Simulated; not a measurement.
All-electron atom: Ar+ in [Ne] 3s2 3p4.5 4f0.5 (fractional occupations, a model configuration). Calculated with a radial shooting solver on a logarithmic mesh with Libxc functionals: scalar-relativistic Kohn-Sham, SCAN, spin-polarised, spherical densities, finite nucleus; open shells are filled with parallel spins first; meta-GGA in the generalised Kohn-Sham scheme; Fermi nuclear charge, rms radius 3.4274 fm.

Normalised radial functions P(r) = r R(r), r in bohr:

r           3s up
0.002791   0.0393
0.003753   0.0518
0.005086   0.0683
0.006838   0.0887
0.009194   0.1138
0.01246    0.1445
0.01675    0.1784
0.0227     0.2143
0.03052    0.2445
0.04104    0.2602
0.05562    0.2463
0.07478    0.1862
0.1005     0.0665
0.1363    -0.1161
0.1832    -0.3154
0.2463    -0.4585
0.3338    -0.4381
0.4488    -0.1865
0.6082     0.2665
0.8177     0.7210
1.099      0.9523
1.49       0.8391
2.003      0.5159
2.693      0.2128
3.65       0.0510
4.908      0.0067
6.598      0.0004
8.942      0.0000
12.02      0.0000
16.29      0.0000
21.91      0.0000
29.45      0.0000

3s up: eigenvalue -44.348 eV, 2 radial nodes at r = 0.113, 0.515 bohr, <r> = 1.35 bohr, 90 % of the charge inside 2.02 bohr.

Empty levels of this run are not shown, since the potential may be unsettled where no density lies.

Cost: the run behind this needed 0.18 s of wall time on one thread (processor not recorded).
